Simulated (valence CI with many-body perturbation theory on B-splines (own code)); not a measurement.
# Ra75+: electric-dipole lines

Method: configuration interaction combined with many-body perturbation theory (CI+MBPT): three valence electrons over a frozen Dirac-Fock core [Ne], radial functions for each j: 11 s, 11 p, 10 d, 8 f, 5 g, 2 h, with the one-electron correlation potential Σ1 (screened to all orders), the two-electron term Σ2, the three-electron term Σ3, Breit, model QED; selected single and double excitations, second order for the rest, scaled by the run's own slope (own B-spline code, finite nucleus).

No measured spectrum was set against this ion. As an estimate, large intervals hold to a few tenths of a per cent, small ones and those within an open d or f shell to about a per cent.

Lines 151 to 200 of 579 in falling wavelength, among levels below 5063.9 eV, chosen from the strongest by gf and those to the six lowest levels. Wavelengths and rates use the calculated energies. Electric multipoles are in the length gauge with retardation, E1 and E2 with the static RPA response of the core. Weak lines are less certain than strong ones. Lines between different terms over intervals too small for the method are left out, as are lines whose strength nearly cancels. The highest levels of a list are the least certain.

Levels are named by their leading jj configuration (3d3/2^4 stands for four electrons in 3d with j = 3/2), which in mixed levels can hold well under half, so a name can repeat and another be missing. Letters in brackets count levels of one name in rising energy.

```csv
λ vac (nm),Upper,Lower,A (s⁻¹),log gf,Branch %
2.683,(3d3/2 3d5/2^2) J=3/2 [a],(3p3/2 3d3/2 3d5/2) J=5/2 [b],3.77e+11,-0.79,4.2
2.680,(3p3/2 3d3/2 3d5/2) J=3/2 [b],(3p3/2^2 3d3/2) J=1/2,5.92e+11,-0.59,3.3
2.680,(3d3/2 3d5/2^2) J=3/2 [a],(3p3/2 3d3/2 3d5/2) J=3/2 [a],5.31e+11,-0.64,6.0
2.680,(3p3/2^2 3d5/2) J=5/2 [b],(3p3/2^3) J=3/2,1.31e+12,-0.07,6.6
2.678,(3p1/2 3p3/2 3d5/2) J=3/2 [b],(3s 3p3/2 3d3/2) J=1/2 [a],3.29e+11,-0.85,4.1
2.675,(3s^2 3d5/2) J=5/2,(3s^2 3p3/2) J=3/2,6.88e+11,-0.35,100.0
2.673,(3s 3d5/2^2) J=5/2,(3s 3p3/2 3d5/2) J=3/2 [a],1.75e+11,-0.95,10.5
2.673,(3d3/2 3d5/2^2) J=3/2 [b],(3p3/2 3d3/2 3d5/2) J=5/2 [d],7.82e+11,-0.47,9.0
2.672,(3d3/2 3d5/2^2) J=7/2 [a],(3p3/2 3d3/2 3d5/2) J=7/2 [a],3.69e+11,-0.50,4.3
2.672,(3s 3p1/2 3d5/2) J=7/2,(3s 3p1/2 3p3/2) J=5/2,5.08e+11,-0.36,93.1
2.670,(3p1/2 3p3/2 3d5/2) J=5/2 [b],(3p1/2 3p3/2^2) J=3/2,9.74e+11,-0.20,11.5
2.669,(3s 3d3/2 3d5/2) J=5/2 [a],(3s 3p3/2 3d3/2) J=3/2 [a],5.45e+11,-0.46,6.0
2.668,(3p1/2 3d3/2 3d5/2) J=7/2 [b],(3p1/2 3p3/2 3d3/2) J=5/2 [b],5.50e+11,-0.33,5.6
2.664,(3p3/2 3d5/2^2) J=3/2 [b],(3p3/2^2 3d5/2) J=3/2,1.30e+12,-0.26,11.5
2.661,(3s 3p3/2 3d5/2) J=7/2 [a],(3s 3p3/2^2) J=5/2,7.45e+11,-0.20,57.2
2.659,(3d3/2 3d5/2^2) J=11/2,(3p3/2 3d3/2 3d5/2) J=11/2,2.83e+11,-0.44,3.8
2.656,(3p1/2 3d3/2 3d5/2) J=3/2 [b],(3p1/2 3p3/2 3d3/2) J=1/2 [b],3.63e+11,-0.81,3.2
2.656,(3d3/2 3d5/2^2) J=1/2,(3p3/2 3d3/2 3d5/2) J=3/2 [a],4.46e+11,-1.03,4.8
2.656,(3d3/2 3d5/2^2) J=1/2,(3p3/2 3d3/2 3d5/2) J=1/2 [a],5.13e+11,-0.96,5.6
2.650,(3d3/2 3d5/2^2) J=5/2 [a],(3p3/2 3d3/2 3d5/2) J=5/2 [a],2.32e+11,-0.83,2.5
2.649,(3s 3p1/2 3d5/2) J=5/2 [a],(3s 3p1/2 3p3/2) J=3/2 [a],6.29e+11,-0.40,95.5
2.647,(3s 3p3/2 3d5/2) J=3/2 [b],(3s 3p3/2^2) J=1/2,5.51e+11,-0.64,4.1
2.643,(3p3/2 3d3/2 3d5/2) J=5/2 [c],(3p3/2^2 3d3/2) J=3/2 [a],4.29e+11,-0.57,2.4
2.641,(3s 3d5/2^2) J=5/2,(3s 3p3/2 3d5/2) J=7/2 [a],1.60e+11,-1.00,9.5
2.641,(3s 3d3/2 3d5/2) J=3/2 [a],(3s 3p3/2 3d3/2) J=1/2 [b],3.82e+11,-0.80,4.3
2.640,(3p1/2 3p3/2 3d5/2) J=7/2 [b],(3p1/2 3p3/2^2) J=5/2,7.81e+11,-0.19,19.8
2.639,(3p1/2 3d5/2^2) J=1/2,(3p1/2 3p3/2 3d5/2) J=3/2 [b],9.33e+11,-0.71,56.9
2.636,(3d3/2 3d5/2^2) J=3/2 [b],(3p3/2 3d3/2 3d5/2) J=3/2 [c],2.39e+11,-1.00,2.8
2.629,(3d3/2 3d5/2^2) J=7/2 [b],(3p3/2 3d3/2 3d5/2) J=7/2 [b],5.27e+11,-0.36,6.4
2.628,(3p1/2 3d5/2^2) J=9/2,(3p1/2 3p3/2 3d5/2) J=9/2,2.58e+11,-0.57,25.1
2.624,(3p1/2 3d5/2^2) J=7/2,(3p1/2 3p3/2 3d5/2) J=7/2 [a],2.71e+11,-0.65,21.1
2.622,(3p1/2 3d5/2^2) J=5/2,(3p1/2 3p3/2 3d5/2) J=5/2 [a],6.61e+11,-0.39,52.4
2.621,(3p1/2 3d5/2^2) J=3/2,(3p1/2 3p3/2 3d5/2) J=3/2 [a],6.56e+11,-0.57,46.3
2.616,(3p3/2 3d3/2 3d5/2) J=3/2 [b],(3p3/2^2 3d3/2) J=3/2 [a],4.07e+11,-0.78,2.2
2.614,(3p3/2 3d3/2 3d5/2) J=3/2 [c],(3p3/2^2 3d3/2) J=1/2,2.31e+11,-1.02,1.3
2.611,(3s 3d5/2^2) J=1/2,(3s 3p3/2 3d5/2) J=1/2,4.62e+11,-1.02,22.0
2.602,(3s 3p1/2 3d5/2) J=5/2 [b],(3s 3p1/2 3p3/2) J=5/2,1.41e+11,-1.07,23.1
2.602,(3d3/2 3d5/2^2) J=9/2,(3p3/2 3d3/2 3d5/2) J=9/2 [a],3.32e+11,-0.47,4.1
2.595,(3d5/2^3) J=9/2,(3p3/2 3d5/2^2) J=11/2,9.27e+10,-1.03,5.2
2.591,(3s 3d3/2 3d5/2) J=9/2,(3s 3p3/2 3d3/2) J=7/2,6.96e+11,-0.15,5.4
2.589,(3s 3d5/2^2) J=5/2,(3s 3p3/2 3d5/2) J=5/2 [a],8.81e+11,-0.27,52.6
2.583,(3d3/2 3d5/2^2) J=5/2 [b],(3p3/2 3d3/2 3d5/2) J=5/2 [b],3.00e+11,-0.74,3.5
2.578,(3s 3p1/2 3d5/2) J=3/2,(3s 3p1/2 3p3/2) J=5/2,2.51e+10,-2.00,1.8
2.576,(3s 3d5/2^2) J=3/2,(3s 3p3/2 3d5/2) J=3/2 [a],5.00e+11,-0.70,23.7
2.561,(3d5/2^3) J=3/2,(3p3/2 3d5/2^2) J=5/2 [a],5.83e+11,-0.64,27.7
2.547,(3s 3d3/2 3d5/2) J=7/2 [b],(3s 3p3/2 3d3/2) J=7/2,1.26e+11,-1.01,1.1
2.544,(3s 3d5/2^2) J=9/2,(3s 3p3/2 3d5/2) J=9/2,3.94e+11,-0.42,27.2
2.522,(3s 3p3/2 3d5/2) J=7/2 [b],(3s 3p3/2^2) J=5/2,4.10e+11,-0.50,3.4
2.510,(3p3/2 3d5/2^2) J=7/2 [b],(3p3/2^2 3d5/2) J=7/2,4.98e+11,-0.42,4.6
2.502,(3d5/2^3) J=5/2,(3p3/2 3d5/2^2) J=7/2 [a],2.39e+11,-0.87,10.8
```

(1) How does gf follow from A for the line at 2.629 nm?

Results:

(1) gf = 1.4992 × (2J+1)_upper × A / σ², with σ = 3803463 cm⁻¹ and 2J+1 = 8: gf = 0.437.

Run time: the calculation behind this took 1.7 min (wall time) on one thread of Arm Neoverse N1. The host was shared with other jobs, which can slow a run.
